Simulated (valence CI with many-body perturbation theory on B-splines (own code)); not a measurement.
The numbers below are computed, except where a source is named.
## Ladder of approximations for Pu⁵⁺

Method: relativistic CI+MBPT: three valence electrons over a frozen Dirac-Fock core [Rn], a basis of 8 s, 8 p, 9 d, 9 f, 6 g, 3 h, 2 i functions for each j, with the one-electron correlation potential Σ1, the two-electron term Σ2, the three-electron term Σ3, Breit, model QED; the open f shell's mean field enters the energy denominators; selected CI, second order for the rest, scaled by the run's own slope (own B-spline code, finite nucleus).

With an open or low-lying f shell, different configurations can be misplaced against each other by up to about 5,000 cm⁻¹. No measured spectrum was set against this ion. As an estimate, terms of the open shell hold to a few per cent of their energy, and close levels can change places. Core correlation moves these levels by up to 3400 cm⁻¹, and in measured spectra 5 to 20 % of such shifts remained as error; rates that hang on mixing are uncertain with them. The list stops below the first excitations out of the core. Only levels of the ground parity were solved; by the run's estimate the other parity begins above the list, which can be wrong where configurations are misplaced.

Each rung adds one term. CI alone is the Dirac-Coulomb CI over the frozen core; QED comes last and gives the full result, which names the levels. Energies are above 5f³ ⁴I°_9/2 on the same rung, in cm⁻¹. A blank means that the level has no clear partner on that rung.

Names give the largest LS component (configuration and term), which can be under half, so a name can repeat, a term be missing and a line seem to break the LS rules; names also repeat where a configuration has a term twice. Letters in brackets count levels of one name in rising energy.

```tsv
Level	CI alone	Σ1	Σ2	Σ3	Breit	QED	Full
5f³ ⁴I°_11/2	5967	+827	+752	+62	-258	+38	7387
5f³ ⁴F°_3/2	11807	+363	-2336	+238	+45	+7.3	10125
5f³ ⁴I°_13/2	11288	+1414	+1119	+81	-429	+61	13534
5f³ ²G°_9/2 [a]	14048	+948	+232	-349	-188	+36	14728
5f³ ⁴F°_5/2	15891	+919	-1748	+56	-88	+28	15058
5f³ ⁴G°_5/2	18831	+861	-2428	+161	-116	+32	17340
5f³ ⁴S°_3/2	16910	+1126	-1437	+1034	-185	+43	17490
5f³ ⁴F°_7/2	17673	+1185	-608	-277	-230	+45	17788
5f³ ⁴I°_15/2	16052	+1837	+1259	+35	-537	+75	18721
5f³ ⁴G°_7/2	21438	+1379	-1935	+171	-224	+49	20878
5f³ ⁴F°_9/2	22108	+1871	-223	-61	-422	+74	23348
5f³ ²H°_11/2 [a]	22640	+1868	+98	+165	-396	+68	24443
5f³ ²K°_13/2	23555	+1530	+97	-65	-374	+61	24804
5f³ ²D°_3/2 [a]	25215	+1722	-2260	+592	-228	+54	25095
5f³ ⁴D°_1/2	26167	+1492	-2403	+1023	-167	+46	26159
5f³ ²G°_7/2 [a]	25474	+1981	+198	-406	-432	+80	26895
5f³ ⁴G°_9/2	26793	+1906	-1367	+43	-412	+75	27038
5f³ ⁴D°_5/2				+546	-105	+39	27628
5f³ ²L°_15/2 [a]	28070	+1871	-731	+87	-455	+70	28912
5f³ ²H°_11/2 [b]	30497	+1946	-1164	-341	-394	+71	30615
5f³ ⁴D°_3/2	31029	+1589	-2367	+802	-313	+69	30808
5f³ ²D°_5/2 [a]				+345	-436	+85	32222
5f³ ⁴G°_11/2	33433	+2087	-1604	+523	-498	+87	34028
5f³ ²H°_9/2 [a]			-265	-72	-506	+93	34056
5f³ ²P°_1/2	34842	+2134	-2689	+989	-414	+85	34948
5f³ ⁴D°_7/2	37628	+2190	-3580	+363	-371	+79	36308
5f³ ²D°_3/2 [b]	35660	+2653	-1993	+770	-452	+93	36732
5f³ ²I°_13/2	37239	+2251	-1693	+889	-505	+86	38268
5f³ ²H°_9/2 [b]	38897	+2252	-1502	-261	-567	+103	38922
5f³ ²L°_15/2 [b]	37629	+2480	-613	+37	-655	+106	38984
5f³ ²L°_17/2	39665	+2322	-2261	+240	-571	+88	39484
```

The middle columns are the shifts that each term adds.

Task: How does the ionisation energy move along the ladder, and which term matters most?

Result: CI alone 60.892, + Σ1 64.353, + Σ2 68.505, + Σ3 68.534, + Breit 68.649, + QED 68.688 eV. The largest step is Σ2, 4.152 eV. NIST lists 80 ± 4 eV (theoretical).

The run behind this took 2.2 min of wall time on one thread of Intel Xeon at 2.3 GHz. The host was shared, so the time is rough.
